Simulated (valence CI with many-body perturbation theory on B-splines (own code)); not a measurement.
# Forbidden lines of Ds LX

Method: relativistic CI+MBPT: five valence electrons over a frozen Dirac-Fock core [Kr] 4d10, a basis of 7 s, 7 p, 7 d, 7 f, 4 g, 2 h functions for each j, with the one-electron correlation potential Σ1, the two-electron term Σ2, the three-electron term Σ3, Breit, model QED; selected CI, second order for the rest (own B-spline code, finite nucleus).

No measured spectrum was set against this ion. As an estimate, large intervals hold to a few tenths of a per cent, small ones and those within an open d or f shell to about a per cent. Among the levels kept, up to 460 cm⁻¹ of a level comes from second order outside the variational space, and about a tenth of that is noise between levels of different J, which matters for small intervals. Only levels of the ground parity were solved; by the run's estimate the other parity begins above the list, which can be wrong where configurations are misplaced. The start configuration was taken from a lighter ion of the sequence.

Lines 1 to 50 of 120 in falling wavelength, among levels below 93.800 eV, chosen from the decays that carry over 1 % of a level's rate. Wavelengths and rates use the calculated energies. Electric multipoles are in the length gauge, E1 and E2 with the static RPA response of the core. Weak lines are less certain than strong ones. Lines between different terms over intervals too small for the method are left out, as are lines whose strength nearly cancels. Branching is blank where the lifetime is uncertain.

Levels are named by their leading jj configuration (3d3/2^4 stands for four electrons in 3d with j = 3/2), which in mixed levels can hold well under half, so a name can repeat and another be missing. Letters in brackets count levels of one name in rising energy.

| λ vac (nm) | Upper | Lower | Type | A (s⁻¹) | Branch % |
| --- | --- | --- | --- | --- | --- |
| 1528 | (4f5/2^4 4f7/2) J=13/2 | (4f5/2^4 4f7/2) J=11/2 [a] | M1 | 3.04e+00 | 1.1 |
| 773.2 | (4f5/2^4 4f7/2) J=11/2 [a] | (4f5/2^4 4f7/2) J=9/2 [a] | M1 | 2.85e+01 | 100.0 |
| 479.1 | (4f5/2^4 4f7/2) J=1/2 | (4f5/2^4 4f7/2) J=3/2 [a] | M1 | 3.65e+02 | 81.1 |
| 387.7 | (4f5/2^4 4f7/2) J=9/2 [b] | (4f5/2^4 4f7/2) J=7/2 [b] | M1 | 2.43e+02 | 4.9 |
| 309.7 | (4f5/2^4 4f7/2) J=11/2 [b] | (4f5/2^4 4f7/2) J=9/2 [b] | M1 | 2.88e+02 | 8.9 |
| 306.6 | (4f5/2^4 4f7/2) J=13/2 | (4f5/2^4 4f7/2) J=15/2 | M1 | 2.73e+02 | 98.9 |
| 292.5 | (4f5/2^3 4f7/2^2) J=21/2 | (4f5/2^3 4f7/2^2) J=17/2 [a] | E2 | 2.27e-07 |  |
| 283.6 | (4f5/2^3 4f7/2^2) J=19/2 | (4f5/2^3 4f7/2^2) J=17/2 [a] | M1 | 5.32e+02 | 96.1 |
| 236.3 | (4f5/2^3 4f7/2^2) J=17/2 [b] | (4f5/2^3 4f7/2^2) J=17/2 [a] | M1 | 1.88e+01 | 3.1 |
| 229.6 | (4f5/2^4 4f7/2) J=5/2 [b] | (4f5/2^4 4f7/2) J=7/2 [b] | M1 | 6.72e+02 | 1.0 |
| 186.0 | (4f5/2^4 4f7/2) J=9/2 [b] | (4f5/2^4 4f7/2) J=11/2 [a] | M1 | 5.41e+02 | 10.9 |
| 168.3 | (4f5/2^3 4f7/2^2) J=17/2 [b] | (4f5/2^3 4f7/2^2) J=15/2 [a] | M1 | 1.39e+01 | 2.3 |
| 165.7 | (4f5/2^4 4f7/2) J=9/2 [a] | (4f5/2^4 4f7/2) J=7/2 [a] | M1 | 3.84e+03 | 98.6 |
| 160.4 | (4f5/2^3 4f7/2^2) J=13/2 [c] | (4f5/2^3 4f7/2^2) J=11/2 [a] | M1 | 2.11e+03 | 1.0 |
| 150.0 | (4f5/2^4 4f7/2) J=9/2 [b] | (4f5/2^4 4f7/2) J=9/2 [a] | M1 | 6.84e+02 | 13.7 |
| 125.8 | (4f5/2^4 4f7/2) J=11/2 [b] | (4f5/2^4 4f7/2) J=13/2 | M1 | 1.77e+03 | 55.1 |
| 123.0 | (4f5/2^3 4f7/2^2) J=5/2 [c] | (4f5/2^3 4f7/2^2) J=3/2 [a] | M1 | 4.88e+03 | 1.8 |
| 116.2 | (4f5/2^4 4f7/2) J=11/2 [b] | (4f5/2^4 4f7/2) J=11/2 [a] | M1 | 8.24e+02 | 25.7 |
| 114.4 | (4f5/2^4 4f7/2) J=7/2 [b] | (4f5/2^4 4f7/2) J=5/2 [a] | M1 | 8.89e+03 | 31.5 |
| 103.9 | (4f5/2^3 4f7/2^2) J=15/2 [c] | (4f5/2^3 4f7/2^2) J=15/2 [a] | M1 | 2.16e+03 | 1.7 |
| 101.0 | (4f5/2^4 4f7/2) J=11/2 [b] | (4f5/2^4 4f7/2) J=9/2 [a] | M1 | 3.29e+02 | 10.2 |
| 98.78 | (4f5/2^4 4f7/2) J=7/2 [b] | (4f5/2^4 4f7/2) J=7/2 [a] | M1 | 5.09e+03 | 18.0 |
| 81.72 | (4f5/2^4 4f7/2) J=5/2 [b] | (4f5/2^4 4f7/2) J=3/2 [a] | M1 | 4.98e+03 | 7.5 |
| 80.91 | (4f5/2^4 4f7/2) J=3/2 [b] | (4f5/2^4 4f7/2) J=1/2 | M1 | 4.64e+02 | 3.7 |
| 78.72 | (4f5/2^4 4f7/2) J=9/2 [b] | (4f5/2^4 4f7/2) J=7/2 [a] | M1 | 3.51e+03 | 70.4 |
| 76.34 | (4f5/2^4 4f7/2) J=5/2 [b] | (4f5/2^4 4f7/2) J=5/2 [a] | M1 | 4.67e+03 | 7.0 |
| 76.26 | (4f5/2^4 4f7/2) J=7/2 [c] | (4f5/2^4 4f7/2) J=5/2 [b] | M1 | 4.37e+03 | 13.0 |
| 69.22 | (4f5/2^4 4f7/2) J=3/2 [b] | (4f5/2^4 4f7/2) J=3/2 [a] | M1 | 9.19e+02 | 7.4 |
| 69.07 | (4f5/2^4 4f7/2) J=5/2 [b] | (4f5/2^4 4f7/2) J=7/2 [a] | M1 | 3.67e+03 | 5.5 |
| 67.17 | (4f5/2^4 4f7/2) J=7/2 [c] | (4f5/2^4 4f7/2) J=9/2 [b] | M1 | 2.19e+03 | 6.5 |
| 65.32 | (4f5/2^4 4f7/2) J=3/2 [b] | (4f5/2^4 4f7/2) J=5/2 [a] | M1 | 8.91e+02 | 7.2 |
| 57.25 | (4f5/2^4 4f7/2) J=7/2 [c] | (4f5/2^4 4f7/2) J=7/2 [b] | M1 | 1.05e+03 | 3.1 |
| 54.74 | (4f5/2^3 4f7/2^2) J=13/2 [a] | (4f5/2^4 4f7/2) J=11/2 [b] | M1 | 9.53e+03 | 1.6 |
| 49.64 | (4f5/2^3 4f7/2^2) J=7/2 [a] | (4f5/2^4 4f7/2) J=9/2 [b] | M1 | 1.45e+04 | 1.3 |
| 48.23 | (4f5/2^3 4f7/2^2) J=11/2 [a] | (4f5/2^4 4f7/2) J=9/2 [b] | M1 | 2.44e+04 | 3.6 |
| 47.29 | (4f5/2^3 4f7/2^2) J=9/2 [b] | (4f5/2^4 4f7/2) J=11/2 [b] | M1 | 2.39e+04 | 4.4 |
| 47.09 | (4f5/2^3 4f7/2^2) J=5/2 [b] | (4f5/2^4 4f7/2) J=5/2 [b] | M1 | 3.92e+04 | 4.4 |
| 46.72 | (4f5/2^3 4f7/2^2) J=3/2 [b] | (4f5/2^4 4f7/2) J=3/2 [b] | M1 | 5.76e+04 | 13.1 |
| 46.39 | (4f5/2^4 4f7/2) J=7/2 [c] | (4f5/2^4 4f7/2) J=9/2 [a] | M1 | 4.31e+03 | 12.8 |
| 44.01 | (4f5/2^3 4f7/2^2) J=7/2 [a] | (4f5/2^4 4f7/2) J=7/2 [b] | M1 | 8.70e+04 | 7.9 |
| 42.34 | (4f5/2^3 4f7/2^2) J=3/2 [b] | (4f5/2^4 4f7/2) J=5/2 [b] | M1 | 7.24e+04 | 16.5 |
| 41.56 | (4f5/2^3 4f7/2^2) J=7/2 [b] | (4f5/2^4 4f7/2) J=9/2 [b] | M1 | 1.03e+04 | 2.1 |
| 41.03 | (4f5/2^3 4f7/2^2) J=9/2 [b] | (4f5/2^4 4f7/2) J=9/2 [b] | M1 | 1.78e+05 | 33.1 |
| 40.80 | (4f5/2^3 4f7/2^2) J=9/2 [a] | (4f5/2^4 4f7/2) J=9/2 [a] | M1 | 9.84e+04 | 7.4 |
| 40.44 | (4f5/2^3 4f7/2^2) J=15/2 [a] | (4f5/2^4 4f7/2) J=13/2 | M1 | 7.36e+04 | 11.3 |
| 40.42 | (4f5/2^3 4f7/2^2) J=9/2 [d] | (4f5/2^4 4f7/2) J=11/2 [b] | M1 | 3.99e+04 | 7.1 |
| 40.31 | (4f5/2^3 4f7/2^2) J=11/2 [c] | (4f5/2^4 4f7/2) J=11/2 [b] | M1 | 3.33e+05 | 62.4 |
| 39.29 | (4f5/2^3 4f7/2^2) J=11/2 [a] | (4f5/2^4 4f7/2) J=13/2 | M1 | 8.78e+03 | 1.3 |
| 39.07 | (4f5/2^3 4f7/2^2) J=5/2 [b] | (4f5/2^4 4f7/2) J=7/2 [b] | M1 | 9.27e+04 | 10.5 |
| 38.94 | (4f5/2^3 4f7/2^2) J=9/2 [c] | (4f5/2^4 4f7/2) J=9/2 [b] | M1 | 1.29e+04 | 3.5 |

Timing: the run behind this needed 7.6 min (wall time) on one thread of Arm Neoverse V1. The host was shared with other jobs.
